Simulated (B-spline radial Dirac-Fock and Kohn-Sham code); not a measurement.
**Radiative decay of the 2p1/2 hole in Ac⁵⁺**

System: Ac⁵⁺ in the configuration [Xe] 4f14 5d10 6s2 6p4.

The run's input, task.json:

```json
{"items": [{
  "Z": 89,
  "q": 5,
  "cfg": [[1, 0, 2], [2, 0, 2], [2, 1, 6], [3, 0, 2], [3, 1, 6], [3, 2, 10], [4, 0, 2], [4, 1, 6], [4, 2, 10], [4, 3, 14], [5, 0, 2], [5, 1, 6], [5, 2, 10], [6, 0, 2], [6, 1, 4]],
  "A": 227,
  "rrms": 5.6697,
  "do": ["binding", "quiet", "decay"],
  "holes": ["K", "L1", "L2", "L3", "M1", "M2", "M3", "M4", "M5", "N1", "N2", "N3", "N4", "N5", "N6", "N7"]
}]}
```

Run with: `python xray_run.py task.json out`

These are calculated numbers from a B-spline atomic structure program; the model is independent-particle rates on relativistic LDA orbitals of the hole state (multipoles up to L = 3, Coulomb Auger matrix elements, transition energies from Dirac-Fock).

```tsv
line	multipole	energy (eV)	width (meV)	share (%)
L2-M1	E1	14073.0	74.6	2.08
L2-M3	E2	15159.8	3.60	0.100
L2-M4	E1	15710.7	2760	77.0
L2-N1	E1	17806.5	20.1	0.561
L2-N3	E2	18152.7	1.06	0.0296
L2-N4	E1	18401.8	603	16.8
L2-N6	E2	18766.0	3.44	0.0959
L2-O1	E1	18804.7	5.04	0.141
L2-O4	E1	18999.7	112	3.11
L2-P1	E1	19048.3	1.12	0.0313
```

The listed lines hold 100.0 % of the radiative rate. The radiative width is 3.58 eV in the length form and 3.67 eV in the velocity form; the two differ because the transition energies are not eigenvalue differences of the potential that gave the orbitals.
